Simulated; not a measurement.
Reactions of C2H6O2Sn, SMILES `[CH3][SnH]([OH])[CH]=O`.

Calculated with an electronic-structure code (gas phase, PBE0-D4/def2-TZVP geometries, no zero-point term in ΔE). CCSD(T)/CBS adds triple-zeta CCSD(T) − MP2 to the extrapolated MP2 energy (def2 sets, frozen cores). This one scheme is used for every species, atoms too. For atomizations the MP2-based limit and the directly extrapolated one differ by several kJ/mol either way, and by 10 to 25 for some Ge, Se and Sn compounds, so smaller differences from it don't rank the levels. DFT in def2-TZVPP. No spin–orbit coupling; open shells (•) take unrestricted orbitals. Spin–orbit coupling would lower the free atoms: a little for C, O; strongly for Sn. def2 core potentials past Kr. Bonds to Br, Sn are less sure, by a few kJ/mol each and by 10 to 20 or more in all where they break to atoms, as the def2 sets lack core-valence functions. Scalar relativity is left out up to krypton. Each species was taken in one conformer, which may not be the lowest.

```csv
reaction,B97M-V (eV),CCSD/CBS(def2) (eV),CCSD(T)/CBS(def2) (eV)
`[CH3][SnH]([OH])[CH]=O` + HBr → `[CH3][SnH]([OH])[Br]` + `C=O`,-1.50,-1.55,-1.52
`[CH3][SnH]([OH])[CH]=O` → 2 C• + 6 H• + 2 O• + Sn•,40.87,40.20,40.97
`[CH3][SnH]([OH])[CH]=O` + H₂O → `[CH3][SnH]([OH])[OH]` + `C=O`,-0.66,-0.62,-0.60
`[CH3][SnH]([OH])[CH]=O` → `[CH2]` (triplet) + `O=[CH][SnH2][OH]`,4.76,4.79,4.91
`[CH3][SnH]([OH])[CH]=O` + H–F → `[CH3][SnH]([OH])[F]` + `C=O`,-1.14,-1.01,-0.98
`[CH3][SnH]([OH])[CH]=O` + H₂ → `O=[CH][SnH2][OH]` + CH₄,-0.53,-0.34,-0.30
```

Largest T1 diagnostic: 0.016, for `O=[CH][SnH2][OH]`.

Wall times of runs on species here (2 to 11 atoms): PBE0-D4/def2-TZVPP single point (12 runs), 0.05 to 3.4 s each; CCSD(T)/def2-TZVPP single point (12 runs), 0.1 s to 5.6 min each; PBE0-D4/def2-TZVP relaxation (12 runs), 0.15 s to 1.7 min each; PBE0-D4/def2-TZVP vibrational analysis (12 runs), 0.15 s to 3.1 min each. They ran on 2 to 4 threads of various AMD EPYC, Arm Neoverse and Intel Xeon processors (where recorded). Some hosts were shared, so the times are rough. The program was a development build.
